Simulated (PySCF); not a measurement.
# How methods differ on the excitation energy of Ra

Ra [Rn] 7s2 (1S) → Ra [Rn] 7p2 (3P), as a difference of total energies. Calculation: PySCF 2.14, in aug-cc-pVTZ-X2C; the spin-free X2C one-electron Hamiltonian (Gaussian nucleus). Correlated levels: valence: [Rn] frozen. The calculations carry no spin-orbit coupling.

```tsv
method	excitation energy (eV)
UHF	3.844
LDA	4.614
PBE	4.258
PBE0	4.261
r2SCAN	3.936
B3LYP	4.565
r2SCAN0	4.130
MP2 (valence)	4.151
SCS-MP2 (valence)	4.314
```

Question: How much does correlation contribute at MP2 (valence)?

Answer: 4.151 − (3.844) = 0.307 eV, measured against UHF.

Spin-orbit coupling is strong in these open shells (close to jj coupling). The scalar numbers leave it out and a first-order estimate fails, so it can dominate the gap to the real levels.
